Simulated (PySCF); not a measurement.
# Relativistic effects on the NMR shieldings of Ag(PMe3)Me ([CH3][Ag]<-[P](C)(C)C, C$_{4}$H$_{12}$AgP)

Bonds: Ag1-P2, Ag1-C15, P2-C3, P2-C4, P2-C5. C3 carries H6, H7, H8; C4 carries H9, H10, H11; C5 carries H12, H13, H14; C15 carries H16, H17, H18.

Level of theory for the GIAO shieldings: PBE0/pcSseg-1 (x2c-TZVPall-2c with s functions decontracted on Ag), isolated molecule, finite nuclei, PBE0-D3(BJ)/def2-SVP geometry (PySCF integrals, density fitting).

Equivalent atoms are averaged.

Isotropic shieldings, spin-free X2C:
```csv
atoms,σ (ppm)
Ag1,3141
C3/C4/C5,168.3
C15,200.5
H6/H7/H8/H9/H10/H11/H12/H13/H14,30.13
H16/H17/H18,31.86
```

Problem. Give the shieldings of the two-component calculation and the changes.

Solution. 
```tsv
atoms	place against the nearest atom past Zn	spin change	σ, full (ppm)
Ag1	itself	+663	3804
C3/C4/C5	2 bonds away	+0.8	169.1
C15	bonded	-2.8	197.8
H6/H7/H8/H9/H10/H11/H12/H13/H14	3 bonds away	-0.02	30.11
H16/H17/H18	2 bonds away	-0.10	31.76
```

Spin change: spin–orbit X2C less spin-free X2C; at a heavy nucleus it also holds the spin-dependent field terms, which shield all compounds of the element alike (a few ppm at F already). Among H and C the largest spin change is at C15 (bonded): deshielded by 2.8 ppm, so its chemical shift rises against a spin-free estimate.

Problem. How much does spin–orbit coupling lower the total energy, and what happens to the HOMO–LUMO gap?

Solution. With screened-nuclear spin–orbit coupling the energy falls by 15.0 eV, nearly all of it in the cores of the heavy atoms; the gap goes from 5.39 to 5.36 eV.

Time and hardware: of two timed runs behind this (inputs of 18 atoms), the shorter took 98 s of wall time and the longer 6 min, on one thread of Arm Neoverse V1. The hosts were shared with other jobs, which can slow a run.
